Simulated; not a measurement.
Start from `[SiH2]1[SiH2][GeH2]1` and change one atom or group to get `[CH3][GeH]1[SiH2][SiH2]1`.

PBE0-D4/def2-TZVP geometries, multiplicity 1.

Scalar relativity is left out up to krypton.

```csv
property,`[SiH2]1[SiH2][GeH2]1`
LUMO energy (B3LYP/def2-TZVPP) / eV,-1.01
LUMO energy (PBE0/def2-TZVPP) / eV,-0.92
size of the dipole moment (ωB97M-V/def2-TZVPP) / D,0.12
HOMO–LUMO gap (ωB97M-V/def2-TZVPP) / eV,9.65
HOMO energy (B3LYP/def2-TZVPP) / eV,-6.55
HOMO energy (ωB97M-V/def2-TZVPP) / eV,-8.68
```

Give the same properties after the change, and the shifts. (An estimate is asked.)

Computed: 
| property | `[CH3][GeH]1[SiH2][SiH2]1` | shift |
| --- | --- | --- |
| LUMO energy (B3LYP/def2-TZVPP) / eV | -0.91 | 0.10 |
| LUMO energy (PBE0/def2-TZVPP) / eV | -0.81 | 0.11 |
| size of the dipole moment (ωB97M-V/def2-TZVPP) / D | 0.94 | 0.82 |
| HOMO–LUMO gap (ωB97M-V/def2-TZVPP) / eV | 9.47 | -0.18 |
| HOMO energy (B3LYP/def2-TZVPP) / eV | -6.32 | 0.23 |
| HOMO energy (ωB97M-V/def2-TZVPP) / eV | -8.44 | 0.24 |

With PBE0 the HOMO rises by 0.24 eV and the LUMO rises by 0.11 eV, so the gap narrows by about 0.13 eV. PBE moves the HOMO by 0.25 eV and ωB97M-V by 0.24 eV. Dipoles are sizes alone; their direction can turn.

B3LYP here is the variant with VWN-RPA as its local correlation; programs differ in this.

Positive LUMOs are unbound, so they and the gaps depend on the basis.

Wall-clock times of runs on species here (9 to 12 atoms): PBE0-D4/def2-TZVPP single point (2 runs), 3 to 4.4 s each on 2 to 4 threads; B97M-V/def2-TZVPP single point, 8 s on 2 threads; PBE0-D4/def2-TZVP relaxation (2 runs), 20 to 35 s each on 2 to 4 threads; PBE0-D4/def2-TZVP vibrational analysis, 1.7 min on 2 threads. The processor was Arm Neoverse V1 (where recorded). Some hosts were shared, so the times are rough. The program was a development build.
